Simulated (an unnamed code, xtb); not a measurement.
Relative energy of two structures of CHAlBF+

We compare a, a doublet given by its coordinates, with b, a doublet given by its coordinates. Both are isolated ions in the gas phase, relaxed with B3LYP/6-31G*.

a (Å):

```yaml
atoms:
  - { symbol: C, position_ang: [-0.3282, -0.9250, -0.4246] }
  - { symbol: Al, position_ang: [-0.2147, -2.5974, -1.2584] }
  - { symbol: B, position_ang: [-0.7885, -0.7458, 0.8871] }
  - { symbol: F, position_ang: [-1.2142, -0.6624, 2.0745] }
  - { symbol: H, position_ang: [-0.0003, -0.0985, -1.0584] }
```

Close contacts (Å): C1–Al2 1.87, C1–B3 1.40, B3–F4 1.26, C1–H5 1.09.

b (Å):

```xyz
5

C     0.0000    0.0000   -0.2229
Al    0.0000    0.0000    1.5862
B     0.0000    0.0000   -1.6190
F     0.0000    0.0000   -2.8817
H     0.0000    0.0000    3.1374
```

Close contacts (Å): C1–Al2 1.81, C1–B3 1.40, B3–F4 1.26, Al2–H5 1.55.

Quicker runs give these differences E(b) − E(a): GFN2-xTB +14.4 kcal/mol; HF/STO-3G +26.0 kcal/mol (at GFN2-xTB geometries); r2SCAN-D4/def2-SVP +27.5 kcal/mol (at GFN2-xTB geometries).

Question: Estimate E(b) − E(a) at the level CCSD(T)/def2-SVP + ΔMP2/def2-TZVPP.

Answer: Calculated at CCSD(T)/def2-SVP + ΔMP2/def2-TZVPP: E(b) − E(a) = +29.5 kcal/mol, so structure a lies lower.

How the difference moves with the method:

```csv
level,geometry,E(b) − E(a) (kcal/mol),departure from the last row (kcal/mol),"job, with rough time for the two"
GFN2-xTB,GFN2-xTB,+14.4,−15.2,optimisation
HF/STO-3G,GFN2-xTB,+26.0,−3.5,"single point, 1.5 s"
r2SCAN-D4/def2-SVP,GFN2-xTB,+27.5,−2.1,"single point, 2.9 s"
B3LYP/6-31G*,B3LYP/6-31G*,+27.4,−2.2,"optimisation, 2.6 min"
HF/def2-SVP,B3LYP/6-31G*,+20.3,−9.2,part of the CCSD(T) run
MP2/def2-SVP,B3LYP/6-31G*,+31.2,+1.6,part of the CCSD(T) run
CCSD(T)/def2-SVP,B3LYP/6-31G*,+27.8,−1.7,single point
CCSD(T)/def2-SVP + ΔMP2/def2-TZVPP,B3LYP/6-31G*,+29.5,,"single point, 19 s"
```

None of the levels shown reverses the order. The largest departure from CCSD(T)/def2-SVP + ΔMP2/def2-TZVPP is that of GFN2-xTB, 15.2 kcal/mol. The last row adds to CCSD(T) the change of the MP2 difference between the two basis sets, here +1.7 kcal/mol.

With harmonic frequencies from B3LYP/6-31G* (ideal gas, rigid rotor, one conformer each, 298.15 K, 1 atm): the zero-point term adds −1.6 kcal/mol; ΔH is +28.1 and ΔG +29.3 kcal/mol.

Open shells are spin-unrestricted. The correlated steps freeze 8 core orbitals. Run with the unnamed code, xtb 6.7.1; the last row on 1 thread of Intel(R) Xeon(R) 6975P-C (Granite Rapids) on a shared host.

Wall times with 5 atoms in the input: unnamed code (12 runs), 0.18 s to 2.3 min each. They ran on one thread of Intel Xeon 6975P-C (Granite Rapids). The machines were shared, and the unnamed code was a development build.
